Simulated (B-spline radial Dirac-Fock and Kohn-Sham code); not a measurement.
How core holes in Cf⁶⁺ decay

System: californium as Cf⁶⁺, configuration 1s2 2s2 2p6 3s2 3p6 3d10 4s2 4p6 4d10 4f14 5s2 5p6 5d10 5f6 6s2 6p6.

Calculated with a radial atomic solver, using independent-particle rates on relativistic LDA orbitals of the hole state (multipoles up to L = 3, Coulomb Auger matrix elements, transition energies from Dirac-Fock).

Partial widths are in eV. Coster-Kronig decay leaves a hole in the same principal shell; its rates are the weakest part of the model, often 1.5 to 2.5 times too large and more for N holes. Holes without an open Auger channel, or with an unreliable SCF state, are not listed.

```csv
hole,radiative,Auger,Coster-Kronig,total,fluorescence yield,lifetime (fs)
K,117,2.31,0,119,0.981,0.00552
L1,3.42,2.34,11.4,17.2,0.199,0.0383
L2,5.82,3.16,2.50,11.5,0.507,0.0574
L3,4.81,4.94,0,9.75,0.493,0.0675
M1,0.174,1.81,17.9,19.9,0.00871,0.0330
M2,0.183,1.91,13.6,15.7,0.0117,0.0420
M3,0.206,2.80,8.53,11.5,0.0179,0.0570
M4,0.275,3.84,0.137,4.25,?,?
M5,0.252,4.14,0,4.39,0.0574,0.150
N1,0.0116,0.556,10.6,11.2,0.00103,0.0588
N2,0.0137,0.602,8.89,9.51,0.00144,0.0692
N3,0.00952,0.697,7.13,7.84,0.00122,0.0840
N4,0.00625,0.815,4.49,5.31,0.00118,0.124
N5,0.00478,0.922,4.83,5.76,0.000830,0.114
N6,0.000229,0.486,0,0.486,0.000470,1.35
N7,0.000204,0.562,0,0.562,0.000363,1.17
```

Question: What are the fluorescence yield and the lifetime of the M4 hole?

Answer: The yield is the radiative width over the total, 0.0646, and the lifetime is ħ/Γ = 0.155 fs.
